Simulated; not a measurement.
The numbers below are computed, except where a source is named.
Species: Es I. Configuration: [Xe] 4f14 5d10 5f13 6p6 7s2 (not the ground configuration). Level of theory: Dirac Kohn-Sham, PW91, spin-unpolarised, spherical densities, point nucleus; open shells fill j = l - 1/2 first (a radial shooting solver on a logarithmic mesh with Libxc functionals).

Radial electron density D(r) = 4 pi r^2 rho(r):

```
   r/bohr * D(r) (the largest magnitude, 195, reaches the edge; | marks zero)
 0.001571 |                *
 0.002163 |                      *
 0.002979 |                             *
 0.004102 |                                     *
 0.005649 |                                          *
  0.00778 |                                            *
   0.0108 |                                          *
  0.01487 |                                       *
  0.02048 |                                        *
  0.02821 |                                                 *
  0.03884 |                                                      *
  0.05349 |                                               *
  0.07367 |                                             *
   0.1023 |                                                     *
   0.1408 |                                            *
   0.1939 |                                  *
   0.2671 |                                       *
   0.3678 |                        *
   0.5065 |             *
   0.7031 |            *
   0.9683 |       *
    1.333 |   *
    1.836 | *
    2.529 |*
    3.483 *
    4.835 *
    6.658 *
    9.169 *
    12.63 *
```

D(r) has 5 maxima, at r = 0.00760, 0.0376, 0.106, 0.259, 0.571 bohr, and minima at 0.0162, 0.0664, 0.186, 0.553 bohr, inside which lie 2.12, 10.80, 30.27, 64.43 electrons.

Run time: the calculation behind this took 0.34 s (wall time) on one thread (processor not recorded).
